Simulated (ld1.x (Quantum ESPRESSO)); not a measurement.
## PBE ultrasoft dataset for Cd (Z = 48), scalar-relativistic all-electron reference.

```
Element                 : cadmium (Cd)
Generator               : ld1.x (Quantum ESPRESSO) 7.5
Type                    : ultrasoft
Functional              : PBE
Relativity              : scalar-relativistic
Frozen core             : [Kr]
Valence charge          : 12
Reference configuration : 4d10 5s2 5p0
Partial waves           : 5s (bound): rc 1.15 bohr; 5s channel at 0.45 Ry: rc 1.15 bohr; 5p (bound, empty): rcut 2.90, rcutus 3.65 bohr; 5p channel at 0.95 Ry: rcut 2.90, rcutus 3.65 bohr; 4d (bound): rcut 1.10, rcutus 1.30 bohr; 4d channel at -0.5 Ry: rcut 1.10, rcutus 1.30 bohr
Local potential         : all-electron potential smoothed inside 3.50 bohr (lloc = -1)
Core correction         : Bessel-smoothed model core inside 0.95 bohr
Augmentation charge     : PSQ, radius 0.95 bohr
```

All-electron outer shells of the reference configuration (PBE, scalar-relativistic, ld1.x):

```csv
shell,level (eV),outermost node (bohr),outermost maximum (bohr)
4s,-105.92,0.43,0.79
4p,-66.97,0.43,0.84
4d,-11.73,0.42,0.98
5s,-5.66,1.07,2.35
5p,-1.18,1.20,3.33
```

Problem. Is a potential produced?

Solution. No. ld1.x (Quantum ESPRESSO) 7.5 stopped with "find_q: problem finding q": no Bessel wave vectors were found that match the logarithmic derivative at the chosen radius.

Timing: the run behind this lasted 0.23 s of wall time on one thread (processor not recorded).
